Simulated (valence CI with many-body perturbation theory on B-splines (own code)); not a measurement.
## Level structure of Ds79+

Computed by valence CI with perturbative core correlation (CI+MBPT): three valence electrons over a frozen Dirac-Fock core [Ar] 3d10, a basis of 11 s, 11 p, 9 d, 7 f, 5 g, 2 h, 1 i functions for each j, with the one-electron correlation potential Σ1, the two-electron term Σ2, the three-electron term Σ3, Breit, model QED; selected CI, second order for the rest (own B-spline code, finite nucleus).

No measured spectrum was set against this ion. As an estimate, large intervals hold to a few tenths of a per cent, small ones and those within an open d or f shell to about a per cent.

Levels 46 to 71 of 71, with energies above the lowest level, (4s^2 4p1/2) J=1/2. "Leading %" is the weight of the configuration and term that name the level; weights of strongly mixed levels are sums over their largest components and can fall short. In the jj column 3d3/2^4 stands for four electrons in 3d with j = 3/2.

| No. | Configuration | Term | J | E (Ry) | Leading % | Second component | g | Leading jj |
| --- | --- | --- | --- | --- | --- | --- | --- | --- |
| 46 | 4s4p4d | ⁴F° | 9/2 | 172.81 | 100 |  | 1.320 | 4s 4p3/2 4d5/2 (100 %) |
| 47 | 4s4p4d | ²D° | 5/2 | 174.23 | 45 | 40 % 4s4p4d ⁴P° | 1.349 | 4s 4p3/2 4d5/2 (100 %) |
| 48 | 4s4p4d | ²F° | 7/2 | 174.84 | 50 | 37 % 4s4p4d ⁴D° | 1.249 | 4s 4p3/2 4d5/2 (99 %) |
| 49 | 4s4p4d | ²D° | 3/2 | 175.05 | 45 | 35 % 4s4p4d ²P° | 1.122 | 4s 4p3/2 4d5/2 (98 %) |
| 50 | 4s4p4d | ²F° | 7/2 | 175.83 | 64 | 28 % 4s4p4d ⁴D° | 1.218 | 4s 4p3/2 4d5/2 (100 %) |
| 51 | 4s4p4d | ²P° | 1/2 | 176.43 | 82 | 9 % 4s4p4d ⁴D° | 0.746 | 4s 4p3/2 4d5/2 (98 %) |
| 52 | 4s4p4d | ²P° | 3/2 | 176.91 | 72 | 11 % 4s4p4d ⁴P° | 1.304 | 4s 4p3/2 4d5/2 (99 %) |
| 53 | 4p²4d | ²F | 5/2 | 177.23 | 48 | 40 % 4p²4d ⁴F | 0.951 | 4p1/2 4p3/2 4d3/2 (97 %) |
| 54 | 4s4p4d | ²D° | 5/2 | 177.29 | 60 | 23 % 4s4p4d ²F° | 1.113 | 4s 4p3/2 4d5/2 (98 %) |
| 55 | 4p²4d | ⁴F | 3/2 | 177.55 | 42 | 25 % 4p²4d ⁴D | 0.890 | 4p1/2 4p3/2 4d3/2 (99 %) |
| 56 | 4p²4d | ⁴D | 1/2 | 177.60 | 80 | 16 % 4p²4d ²P | 0.170 | 4p1/2 4p3/2 4d3/2 (100 %) |
| 57 | 4p²4d | ²G | 7/2 | 178.10 | 56 | 25 % 4p²4d ²F | 1.005 | 4p1/2 4p3/2 4d3/2 (99 %) |
| 58 | 4p²4d | ²D | 3/2 | 179.75 | 41 | 27 % 4p²4d ²P | 1.153 | 4p1/2 4p3/2 4d3/2 (96 %) |
| 59 | 4p²4d | ²D | 5/2 | 179.86 | 37 | 17 % 4p²4d ²F | 1.131 | 4p1/2 4p3/2 4d3/2 (96 %) |
| 60 | 4p²4d | ²P | 1/2 | 179.97 | 38 | 33 % 4p²4d ⁴P | 1.682 | 4p1/2 4p3/2 4d3/2 (95 %) |
| 61 | 4s4d² | ⁴F | 3/2 | 184.46 | 72 | 23 % 4s4d² ²D | 0.527 | 4s 4d3/2^2 (97 %) |
| 62 | 4s4d² | ⁴F | 5/2 | 185.35 | 36 | 27 % 4s4d² ²F | 1.043 | 4s 4d3/2^2 (93 %) |
| 63 | 4s4d² | ⁴P | 1/2 | 186.21 | 48 | 34 % 4s4d² ²S | 2.099 | 4s 4d3/2^2 (95 %) |
| 64 | 4p²4d | ⁴D | 7/2 | 189.09 | 49 | 34 % 4p²4d ⁴F | 1.301 | 4p1/2 4p3/2 4d5/2 (99 %) |
| 65 | 4p²4d | ²G | 9/2 | 189.48 | 63 | 32 % 4p²4d ⁴F | 1.169 | 4p1/2 4p3/2 4d5/2 (94 %) |
| 66 | 4p²4d | ²P | 3/2 | 189.93 | 50 | 22 % 4p²4d ⁴P | 1.319 | 4p1/2 4p3/2 4d5/2 (98 %) |
| 67 | 4p²4d | ²D | 5/2 | 190.09 | 39 | 27 % 4p²4d ²F | 1.097 | 4p1/2 4p3/2 4d5/2 (96 %) |
| 68 | 4p²4d | ⁴P | 5/2 | 191.19 | 45 | 27 % 4p²4d ²D | 1.290 | 4p1/2 4p3/2 4d5/2 (97 %) |
| 69 | 4p²4d | ²F | 7/2 | 191.26 | 64 | 18 % 4p²4d ⁴F | 1.130 | 4p1/2 4p3/2 4d5/2 (93 %) |
| 70 | 4p²4d | ²D | 3/2 | 191.75 | 59 | 18 % 4p²4d ²P | 0.928 | 4p1/2 4p3/2 4d5/2 (96 %) |
| 71 | 4p²4d | ²P | 1/2 | 191.77 | 52 | 38 % 4p²4d ²S | 1.217 | 4p1/2 4p3/2 4d5/2 (95 %) |

The run behind this needed 2 min of wall time on one thread of Arm Neoverse V1. The host was shared with other jobs, which can slow a run.
